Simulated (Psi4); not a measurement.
H6BP, charge +1, doublet, at a GFN2-xTB geometry (a state made from the parent by changing its charge; the spin is typed, not shown lowest); HF/aug-cc-pVDZ run with Psi4 1.11.

Here is a job for Psi4.
```
memory 2 GB

molecule mol {
1 2
B     0.452468    1.031752    0.709243
H     1.556634    1.120764    1.166773
H     0.547867    1.946340   -0.053854
H    -0.125136    0.998201    1.754775
P    -0.199921   -0.436466   -0.303201
H     0.470160   -0.696380   -1.479839
H    -1.504052   -0.327519   -0.731364
H    -0.208990   -1.653179    0.345310
}

set {
  basis aug-cc-pvdz
  reference uhf
  s_tolerance 1e-2
  s_orthogonalization canonical
}

energy('scf')
print_variables()
```

What the program printed (banner, timings and long lists left out):

```
   => Loading Basis Set <=

    Name: AUG-CC-PVDZ
    Role: ORBITAL
    Keyword: BASIS

         ---------------------------------------------------------
                                   SCF
               by Justin Turney, Rob Parrish, Andy Simmonett
                          and Daniel G. A. Smith
                              UHF Reference
         ---------------------------------------------------------

  ==> Geometry <==

    Molecular point group: c1
    Full point group: C1

    Geometry (in Angstrom), charge = 1, multiplicity = 2:

       Center              X                  Y                   Z               Mass
    ------------   -----------------  -----------------  -----------------  -----------------
         B            0.462226503443     1.047596909046     0.721180591414    11.009305360000
         H            1.566392503443     1.136608909046     1.178710591414     1.007825032230
         H            0.557625503443     1.962184909046    -0.041916408586     1.007825032230
         H           -0.115377496557     1.014045909046     1.766712591414     1.007825032230
         P           -0.190162496557    -0.420621090954    -0.291263408586    30.973761998420
         H            0.479918503443    -0.680535090954    -1.467901408586     1.007825032230
         H           -1.494293496557    -0.311674090954    -0.719426408586     1.007825032230
         H           -0.199231496557    -1.637334090954     0.357247591414     1.007825032230

  Running in c1 symmetry.

  Rotational constants: A =      2.03699  B =      0.35972  C =      0.35127 [cm^-1]
  Rotational constants: A =  61067.35938  B =  10784.21876  C =  10530.70414 [MHz]
  Nuclear repulsion =   59.853801506012779

  Charge       = 1
  Multiplicity = 2
  Electrons    = 25
  Nalpha       = 13
  Nbeta        = 12

  ==> Algorithm <==

  SCF Algorithm Type is DF.
  DIIS enabled.
  MOM disabled.
  Fractional occupation disabled.
  Guess Type is SAD.
  Energy threshold   = 1.00e-06
  Density threshold  = 1.00e-06
  Integral threshold = 1.00e-12

  ==> Primary Basis <==

  Basis Set: AUG-CC-PVDZ
    Blend: AUG-CC-PVDZ
    Number of shells: 50
    Number of basis functions: 104
    Number of Cartesian functions: 108
    Spherical Harmonics?: true
    Max angular momentum: 2

   => Loading Basis Set <=

    Name: (AUG-CC-PVDZ AUX)
    Role: JKFIT
    Keyword: DF_BASIS_SCF

  ==> Integral Setup <==

  SCF_SUBTYPE=INCORE selected. In-core MEM_DF algorithm will be used.
  Using in-core AOs.

  ==> MemDFJK: Density-Fitted J/K Matrices <==

    J tasked:                   Yes
    K tasked:                   Yes
    wK tasked:                   No
    Algorithm:                 Core
    Schwarz Cutoff:           1E-12
    Mask sparsity (%):       0.0000
    Fitting Condition:        1E-10

   => Auxiliary Basis Set <=

  Basis Set: (AUG-CC-PVDZ AUX)
    Blend: AUG-CC-PVDZ-JKFIT
    Number of shells: 140
    Number of basis functions: 406
    Number of Cartesian functions: 461
    Spherical Harmonics?: true
    Max angular momentum: 3

    Using canonical orthogonalization.
  Minimum eigenvalue in the overlap matrix is 6.9179539311E-05.
  Reciprocal condition number of the overlap matrix is 6.5663770796E-06.
  Overall, 15 of 104 possible MOs eliminated.

  ==> Pre-Iterations <==

  SCF Guess: Superposition of Atomic Densities via on-the-fly atomic UHF (no occupation information).

   -------------------------
    Irrep   Nso     Nmo
   -------------------------
     A        104      89
   -------------------------
    Total     104      89
   -------------------------

  ==> Iterations <==

                           Total Energy        Delta E     RMS |[F,P]|

   @DF-UHF iter SAD:  -368.48528050696387   -3.68485e+02   0.00000e+00
   @DF-UHF iter   1:  -368.43555704365542    4.97235e-02   2.92744e-03 DIIS/ADIIS
   @DF-UHF iter   2:  -368.51684199711690   -8.12850e-02   1.02366e-03 DIIS/ADIIS
   @DF-UHF iter   3:  -368.52799032539735   -1.11483e-02   4.06389e-04 DIIS/ADIIS
   @DF-UHF iter   4:  -368.53061385908694   -2.62353e-03   1.58654e-04 DIIS/ADIIS
   @DF-UHF iter   5:  -368.53121580948215   -6.01950e-04   8.63088e-05 DIIS
   @DF-UHF iter   6:  -368.53148328202479   -2.67473e-04   5.18977e-05 DIIS
   @DF-UHF iter   7:  -368.53162074884739   -1.37467e-04   3.02459e-05 DIIS
   @DF-UHF iter   8:  -368.53167115989595   -5.04110e-05   1.46936e-05 DIIS
   @DF-UHF iter   9:  -368.53168196532062   -1.08054e-05   4.88368e-06 DIIS
   @DF-UHF iter  10:  -368.53168275190217   -7.86582e-07   1.58214e-06 DIIS
   @DF-UHF iter  11:  -368.53168280931277   -5.74106e-08   5.48425e-07 DIIS
  Energy and wave function converged.

  ==> Post-Iterations <==

   @Spin Contamination Metric:   2.080998914E-02
   @S^2 Expected:                7.500000000E-01
   @S^2 Observed:                7.708099891E-01
   @S   Expected:                5.000000000E-01
   @S   Observed:                5.000000000E-01

    Orbital Energies [Eh]
    ---------------------

    Alpha Occupied:

       1A    -80.223554     2A     -7.830583     3A     -7.769970
       4A     -5.665380     5A     -5.665088     6A     -5.664696
       7A     -1.158006     8A     -1.007151     9A     -0.812973
      10A     -0.806933    11A     -0.767890    12A     -0.743319
      13A     -0.690580

    Alpha Virtual:

      14A     -0.101547    15A     -0.078237    16A     -0.068584
      17A     -0.066329    18A     -0.065396    19A     -0.049502
      20A     -0.047705    21A     -0.032157    22A     -0.029773
      23A     -0.020640    24A      0.008649    25A      0.028899
      26A      0.053074    27A      0.075453    28A      0.095097
      29A      0.102605    30A      0.129884    31A      0.161178
      32A      0.169247    33A      0.181281    34A      0.181604
      35A      0.238764    36A      0.240745    37A      0.255471
      38A      0.270713    39A      0.289746    40A      0.297590
      41A      0.316598    42A      0.327187    43A      0.338585
      44A      0.351846    45A      0.363433    46A      0.396860
      47A      0.401296    48A      0.441055    49A      0.483964
      50A      0.527113    51A      0.548080    52A      0.575778
      53A      0.590486    54A      0.618755    55A      0.640780
      56A      0.673169    57A      0.681805    58A      0.707833
      59A      0.720452    60A      0.722608    61A      0.748193
      62A      0.758582    63A      0.800901    64A      0.935887
      65A      0.975915    66A      1.037242    67A      1.118503
      68A      1.125554    69A      1.262039    70A      1.264716
      71A      1.453844    72A      1.522212    73A      1.602105
      74A      1.630625    75A      1.671957    76A      1.736560
      77A      1.779800    78A      1.809251    79A      1.859868
      80A      1.902490    81A      1.911396    82A      2.032109
      83A      2.069306    84A      2.114182    85A      2.171640
      86A      2.308103    87A      2.311744    88A      2.431922
      89A      2.444935

    Beta Occupied:

       1A    -80.223559     2A     -7.826346     3A     -7.769963
       4A     -5.665418     5A     -5.665311     6A     -5.664412
       7A     -1.147971     8A     -0.920946     9A     -0.804542
      10A     -0.793797    11A     -0.706808    12A     -0.697604

    Beta Virtual:

      13A     -0.276581    14A     -0.099941    15A     -0.074446
      16A     -0.066043    17A     -0.065138    18A     -0.049216
      19A     -0.047759    20A     -0.047587    21A     -0.029976
      22A     -0.029413    23A     -0.004922    24A      0.020834
      25A      0.038021    26A      0.054701    27A      0.079840
      28A      0.096401    29A      0.112331    30A      0.138554
      31A      0.173234    32A      0.175419    33A      0.185279
      34A      0.211451    35A      0.241854    36A      0.244273
      37A      0.257361    38A      0.275584    39A      0.299376
      40A      0.304004    41A      0.318400    42A      0.338099
      43A      0.355121    44A      0.359169    45A      0.370159
      46A      0.401442    47A      0.407788    48A      0.452744
      49A      0.498027    50A      0.536950    51A      0.554260
      52A      0.579698    53A      0.600369    54A      0.620420
      55A      0.663020    56A      0.683014    57A      0.703339
      58A      0.712916    59A      0.721430    60A      0.751585
      61A      0.760107    62A      0.767018    63A      0.813812
      64A      0.946506    65A      0.994263    66A      1.049497
      67A      1.122431    68A      1.140702    69A      1.285041
      70A      1.286520    71A      1.475411    72A      1.523399
      73A      1.604396    74A      1.637914    75A      1.714244
      76A      1.760404    77A      1.789222    78A      1.812329
      79A      1.866401    80A      1.926128    81A      1.939015
      82A      2.051933    83A      2.071594    84A      2.125549
      85A      2.183555    86A      2.317559    87A      2.340484
      88A      2.463037    89A      2.463632

    Final Occupation by Irrep:
              A
    DOCC [    12 ]
    SOCC [     1 ]
    NA   [    13 ]
    NB   [    12 ]

  @DF-UHF Final Energy:  -368.53168280931277

   => Energetics <=

    Nuclear Repulsion Energy =             59.8538015060127790
    One-Electron Energy =                -620.0781781363858727
    Two-Electron Energy =                 191.6926938210603168
    Total Energy =                       -368.5316828093127697

  UHF NO Occupations:
  HONO-2 :   11  A 1.9971110
  HONO-1 :   12  A 1.9937088
  HONO-0 :   13  A 1.0000000
  LUNO+0 :   14  A 0.0062912
  LUNO+1 :   15  A 0.0028890
  LUNO+2 :   16  A 0.0011577
  LUNO+3 :   17  A 0.0000701

Computation Completed

Properties will be evaluated at   0.000000,   0.000000,   0.000000 [a0]

Properties computed using the SCF density matrix

 Multipole Moments:

 ------------------------------------------------------------------------------------
     Multipole            Electronic (a.u.)      Nuclear  (a.u.)        Total (a.u.)
 ------------------------------------------------------------------------------------

 L = 1.  Multiply by 2.5417464519 to convert [e a0] to [Debye]
 Dipole X            :         -0.2893169            0.4794785            0.1901616
 Dipole Y            :         -0.8020435            0.7785003           -0.0235432
 Dipole Z            :         -0.5281125            0.5865301            0.0584176
 Magnitude           :                                                    0.2003206

 ------------------------------------------------------------------------------------

  Variable Map:
  ----------------------------------------------------------------------------
  "CURRENT ENERGY"           =>    -368.531682809313
  "CURRENT REFERENCE ENERGY" =>    -368.531682809313
  "DD SOLVATION ENERGY"      =>       0.000000000000
  "HF KINETIC ENERGY"        =>     368.762082967207
  "HF POTENTIAL ENERGY"      =>    -737.293765776519
  "HF TOTAL ENERGY"          =>    -368.531682809313
  "HF VIRIAL RATIO"          =>       1.999375206485
  "NUCLEAR REPULSION ENERGY" =>      59.853801506013
  "ONE-ELECTRON ENERGY"      =>    -620.078178136386
  "PCM POLARIZATION ENERGY"  =>       0.000000000000
  "PE ENERGY"                =>       0.000000000000
  "SCF ITERATION ENERGY"     =>    -368.531682809313
  "SCF ITERATIONS"           =>      11.000000000000
  "SCF TOTAL ENERGY"         =>    -368.531682809313
  "TWO-ELECTRON ENERGY"      =>     191.692693821060

  Array Variable Map:
  ----------------------------------------------------------------------------
  "CURRENT DIPOLE"           =>       0.190161562606 ... 0.058417638951 1 by 3
  "SCF DIPOLE"               =>       0.190161562606 ... 0.058417638951 1 by 3
  "SCF TOTAL ENERGIES"       =>    -368.485280506964 ... -368.531682809313 1 by 12
```
